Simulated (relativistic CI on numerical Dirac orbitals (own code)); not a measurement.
**Db⁹⁸⁺: sensitivity of the levels to the model**

Base calculation: Dirac-Coulomb-Breit CI, KLI orbitals optimised for each configuration, model QED, unscaled Slater integrals.

Configuration list (outside the closed core 1s2): 2s2.2p3, 2s.2p4, 2p5, 2s2.2p2.3s, 2s2.2p2.3p, 2s2.2p2.3d, 2p4.3s, 2p4.3p, 2s.2p3.3s, 2p4.3d, 2s.2p3.3p, 2s2.2p2.4s, 2s.2p3.3d, 2s2.2p2.4p, 2s2.2p2.4d, 2s2.2p2.4f, 2s2.2p.3s2, 2s2.2p.3s.3p, 2s2.2p.3s.3d, 2s2.2p2.5s, 2s2.2p.3p2, 2s2.2p2.5p, 2s2.2p2.5d, 2s2.2p2.5f, 2s2.2p2.5g, 2s2.2p.3p.3d, 2s.2p2.3s2, 2s2.2p.3d2, 2s.2p3.4s, 2s.2p3.4p, 2s.2p3.4d, 2s.2p2.3s.3p, 2s.2p3.4f, 2s.2p2.3s.3d, 2s.2p2.3p2, 2s.2p2.3p.3d. Levels of other configurations are missing.

Variants: (1) valence Slater integrals scaled by 0.9; (2) only the first 3 configurations. Shifts of the energy above 2s2.2p3 2P°_3/2, in eV, for the lowest level and the first level of each name with at least 55 % of one term (blank where a level changes its place among those of its configuration and J or its character, or is not in the variant):

```csv
Level,Base,Δ(1),Δ(2)
2s2.2p3 2P°_3/2,0.0,0.0,0.0
2s2.2p3 4S°_3/2,7794.2,+5.7,-2.4
2s2.2p3 2D°_5/2,7809.9,+1.1,-2.4
2s2.2p3 2P°_1/2,7911.2,-5.0,-2.4
2s.2p4 4P_5/2,8412.1,+8.4,-1.9
2s.2p4 2S_1/2,8594.6,-6.4,-1.3
2s.2p4 4P_3/2,16273.4,+11.2,-3.5
2s.2p4 2D_5/2,16313.2,+3.6,-3.3
2s.2p4 2D_3/2,16446.9,-7.5,-2.8
2s.2p4 2P_1/2,16447.8,-6.0,-2.9
2p5 2P°_3/2,17130.7,-0.6,-1.9
2s2.2p2.3s 4P_3/2,24939.5,+4.7,
2s2.2p2.3s 2D_5/2,24952.7,+0.6,
2s2.2p2.3s 2P_1/2,24955.9,+2.8,
2s2.2p2.3s 2D_3/2,24966.8,-0.3,
2p5 2P°_1/2,24998.2,+1.2,-2.6
2s2.2p2.3p 2F°_7/2,27433.1,+1.5,
2s2.2p2.3p 2D°_5/2,27483.4,-2.8,
2s2.2p2.3d 2G_7/2,27592.5,+0.9,
2s2.2p2.3d 4D_1/2,27596.4,+4.2,
```

At this charge energies of transitions that change n are usually good to better than 1 %, and those within a shell (Δn = 0) to a few per cent.

Ionisation energy from the two ground configurations alone: base 35318.2 eV. The NIST ASD value (theoretical) is 35300 eV.

LS names give the leading component of a level, which can be under half, so a name can repeat, a term be missing and a line seem to break the LS rules.

Cost: 3 timed runs behind this took 0.06 to 2.4 s of wall time each, on one thread (processor not recorded).
